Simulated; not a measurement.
The numbers below are computed, except where a source is named.
Valence configurations of the seaborgium ion Sg2+ (all share [Rn]). Level of theory: scalar-relativistic Kohn-Sham, LDA (Slater exchange, Perdew-Wang correlation), spin-polarised, spherical densities, finite nucleus; open shells are filled with parallel spins first (spin-orbit coupling, left out, can overturn this in heavy ions); Fermi nuclear charge, rms radius 5.97 fm (estimated from 0.836 A^(1/3) + 0.57 fm) (a radial shooting solver on a logarithmic mesh with Libxc functionals). Energies are relative to 5f14 6d3 7s1; eigenvalues in eV for spin up.

| valence | E (eV) | moment (Bohr magnetons) | e(5f) | e(6d) | e(7p) | e(7s) |
|---|---|---|---|---|---|---|
| 5f14 6d3 7s1 | 0.000 | 4 | -48.145 | -21.333 | - | -22.945 |
| 5f14 6d2.5 7s1.5 | 0.223 | 3 | -49.143 | -21.787 | - | -23.159 |
| 5f14 6d2 7s2 | 0.232 | 2 | -50.138 | -22.220 | - | -23.340 |
| 5f14 6d2 7s1 7p1 | 7.936 | 4 | -51.983 | -23.957 | -15.448 | -24.910 |
| 5f14 6d1 7s2 7p1 | 8.867 | 2 | -54.081 | -24.872 | -15.654 | -25.311 |
| 5f14 6d3 7p1 | 9.063 | 4 | -50.028 | -22.774 | -14.942 | - |
| 5f13.5 6d3 7s1 7p0.5 | 17.843 | 5 | -53.167 | -23.490 | -14.931 | -24.371 |
| 5f13 6d4 7s1 | 28.346 | 6 | -54.318 | -22.935 | - | -23.752 |
| 5f13 6d3 7s1 7p1 | 37.549 | 6 | -58.250 | -25.665 | -15.841 | -25.757 |
| 5f13 6d2 7s2 7p1 | 39.836 | 4 | -60.464 | -26.709 | -16.079 | -26.229 |

NIST lists [Rn] 5f14 6d3 7s1 as the ground configuration; this level of theory agrees among the configurations tried. The energies are those of spherical high-spin densities, not of single terms.

Run times: 10 timed runs behind this took 0.44 to 0.48 s of wall time each (median 0.46 s), on one thread (processor not recorded).
